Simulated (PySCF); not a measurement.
PySCF input:

```python
from pyscf import gto, scf, dft

mol = gto.M(
    atom='''
    Si   -0.96272697    0.01639356   -0.05969868
    Cl    0.98761079   -0.01681728    0.06124173
    H    -1.63462977    1.31893689   -0.08644145
    H    -1.67657612   -1.26255284   -0.11888637
    ''',
    basis='def2-tzvpd',
    charge=1,
    spin=0,
    verbose=4,
)

mf = dft.RKS(mol, xc='pw6b95').density_fit(auxbasis='def2-universal-jkfit')
mf.grids.level = 3
mf.conv_tol = 1e-9
mf.max_cycle = 100
mf.max_memory = 1500
mf.kernel()
if not mf.converged:
    mf = mf.newton()
    mf.kernel(mf.make_rdm1())
mf.analyze()
```

Predict the final energy.

-751.23277 Eh (PW6B95/def2-TZVPD).
